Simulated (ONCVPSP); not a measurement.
**protactinium (Pa): one change to an ONCV potential, before and after**

```json
{
 "Element": "protactinium (Pa)",
 "Generator": "ONCVPSP 4.0.1",
 "Type": "optimised norm-conserving Vanderbilt (ONCV)",
 "Functional": "LDA (Perdew-Zunger)",
 "Relativity": "scalar-relativistic",
 "Frozen core": "[Xe] 4f14 5d10",
 "Valence charge": "13",
 "Reference configuration": "5f2 6s2 6p6 6d1 7s1.75 7p0.25",
 "Partial waves": "6s+7s: rc 2.60 bohr, ncon 3, nbas 6, qcut 5.3 1/bohr, 2 projectors; 6p+7p: rc 3.50 bohr, ncon 4, nbas 9, qcut 4.1 1/bohr, 2 projectors; 6d: rc 4.00 bohr, ncon 4, nbas 9, qcut 3.5 1/bohr, 2 projectors, debl 1.7 Ha; 5f: rc 1.40 bohr, ncon 4, nbas 8, qcut 6.8 1/bohr, 3 projectors, debl 2.7 Ha",
 "Local potential": "polynomial inside 1.30 bohr (lpopt 2, dvloc0 2 Ha)",
 "Core correction": "Teter function, fcfact 3.75, rcfact 1.3"
}
```

Change: d: debl 0.2.

Cutoffs: the cutoffs (Ha) at which the residual kinetic energy of the hardest occupied pseudo-wave falls to 1 and 0.1 mHa per electron; they do not see the model core or the augmentation charge, which bear on the density cutoff. Errors are all-electron minus pseudo energies relative to the spin-unpolarised reference configuration.

**Question.** How do hardness, ghosts and transferability respond?

**Answer.** The potential gets neither clearly harder nor softer (134 Ha and 163 Ha → 134 Ha and 163 Ha); a bound ghost appears in d, which as a rule spoils a file; the errors of the 4 common tests hardly move.

| quantity | base | changed |
| --- | --- | --- |
| cutoff, loose | 134 Ha | 134 Ha |
| cutoff, tight | 163 Ha | 163 Ha |
| bound ghosts | none | d |
| GHOST(+) flags under 300 eV | s at 58.4 eV, f at 163.9 eV, d at 209.5 eV | s at 58.4 eV, f at 163.9 eV |
| error for 5f2 6s2 6p6 6d1 7s2 7p0, meV [ΔE -0.78 eV] | +0.3 | +0.3 |
| error for 5f2 6s2 6p6 6d1 7s1 7p0, meV [ΔE 6.03 eV] | -3.5 | -3.5 |
| error for 5f2 6s2 6p6 6d1 7s0 7p0, meV [ΔE 18.15 eV] | -12 | -12 |
| error for 5f2 6s2 6p6 6d0 7s2 7p1, meV [ΔE 0.90 eV] | +0.5 | +0.6 |
| s: phases at 2.64 bohr within 0.05 rad from the reference energy up to (Ha; the scan ends near 5) | 2.0 | 2.0 |
| p: phases at 3.56 bohr within 0.05 rad from the reference energy up to (Ha; the scan ends near 5) | 1.7 | 1.7 |
| d: phases at 4.06 bohr within 0.05 rad from the reference energy up to (Ha; the scan ends near 5) | 2.3 | 2.0 |
| f: phases at 1.42 bohr within 0.05 rad from the reference energy up to (Ha; the scan ends near 5) | to the end of the scan | to the end of the scan |
| rms error of d²Exc/dni dnj with the model core, mHa | 2.08 | 2.08 |

 A true bound ghost makes a file unfit for plane-wave use even where its test errors are small: the radial tests pick states by their node count and pass the ghost by.

Cost: of two timed runs behind this, the shorter took 6.4 s of wall time and the longer 6.8 s, on one thread (processor not recorded).
